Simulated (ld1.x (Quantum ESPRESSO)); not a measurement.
## americium, TM semilocal: configuration errors across variants

* Element: Am (Z = 95)
* Generator: ld1.x (Quantum ESPRESSO) 7.5
* Type: norm-conserving Troullier–Martins (semilocal form)
* Functional: PBEsol
* Relativity: scalar-relativistic
* Frozen core: [Xe] 4f14 5d10
* Valence charge: 17
* Reference configuration: 5f7 6s2 6p6 6d0 7s2 7p0
* Partial waves: 6p (bound): rc 2.70 bohr; 6d (bound, empty): rc 2.40 bohr; 5f (bound): rc 1.10 bohr; 6s (bound): rc 1.75 bohr
* Local potential: the s channel
* Core correction: none

Occupied shells without a wave of their own: 7s. They enter only through the test configuration that unscreens the potential.

All-electron excitation energies from the reference (eV): (1) 5f7 6s2 6p6 6d0 7s1 7p0 6.418; (2) 5f7 6s2 6p6 6d0 7s0 7p0 18.218; (3) 5f6 6s2 6p6 6d0 7s0 7p0 40.935; (4) 5f7 6s2 6p6 6d1 7s0 7p0 8.770; (5) 5f5 6s2 6p6 6d0 7s0 7p0 78.001; (6) 5f7 6s2 6p5 6d0 7s2 7p0 27.528; (7) 5f7 6s2 6p6 6d0.5 7s1.5 7p0 1.360.

A semilocal file is local in each channel, so a ghost entry of none says nothing of the separable form that plane-wave codes build from it.

For the base: The 7s level has no wave, so the channel is fitted at the deeper level alone: the likely source of the large errors.

1 further variants failed, have other tests or too few solved ones, and are left out.

The file “all radii scaled by about 1.04 (s 1.82, p 2.82, d 2.50, f 1.14 bohr)” misses its own reference levels by 0.3 eV. The file “all radii scaled by about 1.29 (s 2.26, p 3.50, d 3.10, f 1.42 bohr)” misses its own reference levels by 9.9 eV. The file “all radii scaled by about 1.37 (s 2.40, p 3.70, d 3.28, f 1.50 bohr)” misses its own reference levels by 9.7 eV.

Errors AE − PS in meV (a dash: test not solved or not reliable):

```csv
change,(1),(2),(3),(4),(5),(6),(7),bound ghosts
base,-306,-802,-1121,-574,-1266,-49,-111,none
"all radii scaled by about 0.79 (s 1.38, p 2.14, d 1.90, f 0.86 bohr)",-77,-202,-232,-145,-227,-53,-28,none
"all radii scaled by about 0.94 (s 1.66, p 2.54, d 2.26, f 1.04 bohr)",-161,-422,-549,-302,-534,-50,-58,none
"all radii scaled by about 1.04 (s 1.82, p 2.82, d 2.50, f 1.14 bohr)",-379,-995,-1410,-714,-1634,-49,-139,none
"all radii scaled by about 1.29 (s 2.26, p 3.50, d 3.10, f 1.42 bohr)",+10077,+15236,+13566,+16217,+12032,+945,+7917,not determined
"all radii scaled by about 1.37 (s 2.40, p 3.70, d 3.28, f 1.50 bohr)",+10263,+15250,+13847,+16155,+12640,+1600,+7938,not determined
```

(1) Give the same row for: all radii scaled by about 0.88 (s 1.54, p 2.38, d 2.12, f 0.96 bohr).

Results:

(1) -95, -248, -287, -177, -216, -51, -34; bound ghosts: none.

Run times: 7 timed runs behind this took 5.5 to 9.2 s of wall time each (median 5.5 s), on one thread (processor not recorded).
